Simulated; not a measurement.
All-electron atom: neutral californium in [Rn] 5f10 6d1 7s1 (not the ground configuration). All-electron calculation, non-relativistic Kohn-Sham, BLYP, spin-polarised, spherical densities, point nucleus; open shells are filled with parallel spins first (spin-orbit coupling, left out, can overturn this in heavy ions); relativity is left out, which matters for an element this heavy. Program: a radial shooting solver on a logarithmic mesh with Libxc functionals.

Radial electron density D(r) = 4 pi r^2 rho(r):

```
   r/bohr * D(r) (the largest magnitude, 182, reaches the edge; | marks zero)
0.0008349 | *
 0.001159 |  *
 0.001609 |    *
 0.002233 |       *
   0.0031 |             *
 0.004304 |                    *
 0.005975 |                            *
 0.008294 |                                   *
  0.01151 |                                      *
  0.01598 |                                    *
  0.02219 |                                    *
   0.0308 |                                            *
  0.04276 |                                                      *
  0.05936 |                                                    *
   0.0824 |                                                *
   0.1144 |                                                      *
   0.1588 |                                            *
   0.2204 |                                     *
    0.306 |                                       *
   0.4248 |                   *
   0.5897 |             *
   0.8186 |           *
    1.136 |     *
    1.577 |  *
     2.19 |*
     3.04 *
     4.22 *
    5.858 *
    8.132 *
    11.29 *
    15.67 *
```

D(r) has 5 maxima, at r = 0.0116, 0.0474, 0.118, 0.274, 0.644 bohr, and minima at 0.0195, 0.0779, 0.203, 0.536 bohr, inside which lie 1.90, 11.43, 31.13, 62.22 electrons.

The calculation behind this took 0.4 s of wall time on one thread (processor not recorded).
